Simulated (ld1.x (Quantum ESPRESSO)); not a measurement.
# PBEsol PAW dataset for arsenic, scalar-relativistic all-electron reference.

ld1.x (Quantum ESPRESSO) 7.5 input, shortened:

```
&input
   title='As', zed=33., rel=1, dft='PBESOL', iswitch=3,
   config='[Ar] 3d10 4s2 4p3 4d-2'
 /
 &inputp
   pseudotype=3, lpaw=.true., tm=.true., lloc=-1, rcloc=1.90,
   nlcc=.true., new_core_ps=.true., rcore=0.90,
   which_augfun='PSQ', rmatch_augfun_nc=.true.
 /
6
4S  1  0   2.00   0.00  1.10  1.50  0.0
4S  1  0   0.00  -0.55  1.10  1.50  0.0
4P  2  1   3.00   0.00  1.75  2.15  0.0
4P  2  1   0.00   2.20  1.75  2.15  0.0
4D  3  2  -2.00   0.05  1.30  1.60  0.0
4D  3  2  -2.00   0.65  1.30  1.60  0.0
 &test
   configts(1)='4s2 4p3'
 /
```

**Question.** Estimate the cutoffs (Ry, on a coarse ladder) from which the occupation-weighted sum of valence levels, in a spherical-Bessel basis at the reference potential, stays within 10 and 1 mRy of its value at 400 Ry.

**Answer.** 15 Ry and 30 Ry.

**Question.** Does the potential have ghost states?

**Answer.** Ghost state, extra bound levels that the all-electron valence spectrum of the same l lacks: d at -32.0 eV. A true bound ghost makes a file unfit for plane-wave use.

**Question.** Is the overlap operator S = 1 + Σ q|β⟩⟨β| positive definite (Bessel basis up to 400 Ry)?

**Answer.** Yes: its lowest eigenvalue is 0.48 (s channel).

Its largest configuration-test error is -5.1 meV (4s2 4p2). Test run stopped at test 2 of 7 (negative rho).

Run time: the run behind this took 1.5 s of wall time on one thread (processor not recorded).
